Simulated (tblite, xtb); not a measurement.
CBr$_{3}$, charge +1, singlet, geometry from GFN2-xTB (a state made from the parent by changing its charge). Base run: GFN1-xTB in xtb.

xtb was given this input:
```
$ xtb mol.xyz --gfn 1 --chrg 1 --json

# file mol.xyz
4

Br    -0.89420503     1.58532861     0.04894498
C      0.00008981    -0.00042773     0.01522418
Br    -0.92646503    -1.56696295    -0.03942971
Br     1.82065466    -0.01829233    -0.01212513
```

Programs used: tblite, xtb; a row that names a program was run with it.

Variants of this job, named by their change:

```json
[
 {"change": "base", "ΔE vs base (kcal/mol)": "0.000", "HOMO-LUMO gap (eV)": "2.40", "G_solv (kcal/mol)": "-", "SCF cycles": "9"},
 {"change": "etemp = 1000", "ΔE vs base (kcal/mol)": "0.000", "HOMO-LUMO gap (eV)": "2.40", "G_solv (kcal/mol)": "-", "SCF cycles": "9"},
 {"change": "alpb = dmf", "ΔE vs base (kcal/mol)": "-48.13", "HOMO-LUMO gap (eV)": "2.42", "G_solv (kcal/mol)": "-48.19", "SCF cycles": "9"},
 {"change": "alpb = chcl3", "ΔE vs base (kcal/mol)": "-50.07", "HOMO-LUMO gap (eV)": "2.46", "G_solv (kcal/mol)": "-50.56", "SCF cycles": "9"},
 {"change": "program = tblite; method = gfn1; option = (--guess, eeq)", "ΔE vs base (kcal/mol)": "0.005", "HOMO-LUMO gap (eV)": "-", "G_solv (kcal/mol)": "-", "SCF cycles": "-"},
 {"change": "acc = 0.0001", "ΔE vs base (kcal/mol)": "0.000", "HOMO-LUMO gap (eV)": "2.40", "G_solv (kcal/mol)": "-", "SCF cycles": "12"},
 {"change": "file = coord", "ΔE vs base (kcal/mol)": "0.000", "HOMO-LUMO gap (eV)": "2.40", "G_solv (kcal/mol)": "-", "SCF cycles": "9"},
 {"change": "etemp = 5000", "ΔE vs base (kcal/mol)": "-3.81", "HOMO-LUMO gap (eV)": "2.46", "G_solv (kcal/mol)": "-", "SCF cycles": "9"},
 {"change": "acc = 30", "ΔE vs base (kcal/mol)": "0.000", "HOMO-LUMO gap (eV)": "2.40", "G_solv (kcal/mol)": "-", "SCF cycles": "8"},
 {"change": "acc = 1000", "ΔE vs base (kcal/mol)": "0.000", "HOMO-LUMO gap (eV)": "2.39", "G_solv (kcal/mol)": "-", "SCF cycles": "7"}
]
```

ALPB and GBSA are two models with their own fitted parameters for each solvent, which aren't always the measured dielectric constant.
